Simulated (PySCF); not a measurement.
# 31P chemical shifts

- shielding tensors at PBE0/pcSseg-1 (GIAO)
- GFN2-xTB geometry
- run in PySCF
- no solvent model, one averaged value for each set of equivalent atoms, relativity neglected, a single conformation

Shieldings were converted by a linear fit to measured shifts: 31P (scatter 18.1 ppm rms vs H3PO4, solution or neat liquid). Occasional misses reach two or three times the rms, and more in compound classes unlike the fitted ones.

Problem. Give the 31P shifts of `CCc1ccpc(OC)p1`, `O=P1(C(F)(F)F)CCOCC1`, `Cc1pcpcc1C=O`.

Solution. 
| compound | environment | δ (ppm) |
| --- | --- | --- |
| [CH3:1][CH2:2][c:3]1[cH:4][cH:5][p:6][c:7]([O:8][CH3:9])[p:10]1 | P10: phosphorus bonded to 2 C, in a 6-membered ring | 176.7 |
| [CH3:1][CH2:2][c:3]1[cH:4][cH:5][p:6][c:7]([O:8][CH3:9])[p:10]1 | P6: phosphorus bonded to 2 C, in a 6-membered ring | 129.5 |
| O=P1(C(F)(F)F)CCOCC1 | phosphorus bonded to 3 C, O, in a 6-membered ring | 5.6 |
| [CH3:1][c:2]1[p:3][cH:4][p:5][cH:6][c:7]1[CH:8]=[O:9] | P3: phosphorus bonded to 2 C, in a 6-membered ring | 239.4 |
| [CH3:1][c:2]1[p:3][cH:4][p:5][cH:6][c:7]1[CH:8]=[O:9] | P5: phosphorus bonded to 2 C, in a 6-membered ring | 214.2 |

Problem. Match the shifts 202.1, 126.1, 1.6 ppm to `CC(C)C[P@H](=S)C[SiH3]`, `CC(C)=Pc1ccsc1`, `FC(F)(F)c1oc2ccccc2p1`.

Solution. 202.1: CC(C)=Pc1ccsc1 (phosphorus bonded to 2 C); 126.1: FC(F)(F)c1oc2ccccc2p1 (phosphorus bonded to 2 C, in a 5-membered ring); 1.6: CC(C)C[P@H](=S)C[SiH3] (phosphorus bonded to 2 C, S, H).

Cost: 6 timed runs behind this (PBE0/pcSseg-1 NMR shielding; inputs of 15 to 23 atoms) needed 58 s to 2.9 min of wall time each (median 2.1 min), on one thread of Arm Neoverse V1 or Arm Neoverse V2 (where recorded). Some hosts were shared with other jobs, which can slow a run.
